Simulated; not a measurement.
Molecule: fluoride with 2 HF, H2F3, charge -1, multiplicity 1. SMILES: F.F.[F-]
Structure (B3LYP-D3(BJ)/def2-TZVP minimum search):
```xyz
5

F      0.0970    -0.2137    -0.6592
F      1.9022    -0.5128     0.8275
H      1.1183    -0.3785     0.1986
F     -2.0018     0.7322    -0.1507
H     -1.0951     0.3274    -0.3560
```
Charge -1, spin multiplicity 1.

Quantity: vertical triplet-singlet gap, E(triplet) - E(singlet), in eV. Set-up: UHF or UKS for open shells; no spin-orbit coupling; each state is the SCF solution reached for its charge and spin; 6-31G* and kin with 6d, 5d where marked; non-relativistic; no dispersion term unless named; valence correlation only; 6-311+G** with 5d. First-principles rows: single points at B3LYP-D3(BJ) geometries. Sets without +, aug- or the D of def2-TZVPD hold no diffuse functions, which anions need. Levels can end on unlike triplets.

```tsv
level	program	vertical triplet-singlet gap, E(triplet) - E(singlet) (eV)
HF/6-31G*	unnamed code	11.84
PBE/6-311+G**	unnamed code	9.06
B3LYP/3-21G	unnamed code	11.63
B3LYP/6-31G*	unnamed code	11.43
MP2/6-31G*	unnamed code	13.03
MP2/6-311+G**	unnamed code	10.80
PBE/def2-TZVPD	unnamed code	8.04
PBE0/def2-TZVPD	unnamed code	9.07
```

No value to compare with is used here. The 6 habitual levels span 9.06 (PBE/6-311+G**) to 13.03 eV (MP2/6-31G*); PBE0/def2-TZVPD gives 9.07.

The levels are drawn from those run, B3LYP/6-31G* more often than the rest, none by its result; left out are runs that failed, that the program found above a lower state of the same kind, or whose <S^2> lies over 0.5 above the pure value.
